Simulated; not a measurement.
Removal energies from the copernicium ion Cn9+, [Rn] 5f14 6d3, by Delta-SCF beside the eigenvalue of the level emptied. Calculated with a radial shooting solver on a logarithmic mesh with Libxc functionals: scalar-relativistic Kohn-Sham, r2SCAN, spin-polarised, spherical densities, finite nucleus; meta-GGA in the generalised Kohn-Sham scheme; Fermi nuclear charge, rms radius of each element as measured or else 0.836 A^(1/3) + 0.57 fm. Open shells are filled with parallel spins first.

removed from              final configuration  Delta-SCF (eV)  -eigenvalue (eV)
6d                              [Rn] 5f14 6d2          135.28            127.58
6p                          [Hg] 5f14 6p5 6d3          196.72            187.89
5f                              [Rn] 5f13 6d3          218.57            205.61
6s            [Xe] 4f14 5d10 5f14 6s1 6p6 6d3          277.74            267.54

Cost: 5 timed runs behind this took 0.32 s of wall time each, on one thread (processor not recorded).
